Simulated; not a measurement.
Polarisability of neutral boron, [He] 2s2 2p1, at imaginary frequency. All-electron calculation, non-relativistic Kohn-Sham, LB94 model potential, spin-polarised, spherical densities, point nucleus; open shells are filled with parallel spins first. Program: a radial shooting solver on a logarithmic mesh with Libxc functionals. Response by self-consistent Sternheimer equations with the Hartree and adiabatic LDA kernel.

w (hartree),alpha1(iw) (bohr^3)
0.00266,21.12
0.0143,21.06
0.0360,20.75
0.0697,19.81
0.118,17.83
0.186,14.72
0.280,10.94
0.413,7.326
0.605,4.466
0.892,2.498
1.35,1.276
2.12,0.5829
3.59,0.2291
6.94,0.07189
17.5,0.01394

Static values: alpha1 = 21.12 bohr^3 (3.130 angstrom^3; uncoupled 33.18). C6 = 98.78, triple-dipole C9 = 1518 atomic units. One-pole (London) frequency 4 C6 / (3 alpha1^2) = 0.295 hartree, against 0.296 for minus the highest occupied eigenvalue. Recommended static value: 20.5 bohr^3 (Schwerdtfeger and Nagle, 2023 table).

Run time: the calculation behind this took 0.31 s on one thread (processor not recorded).
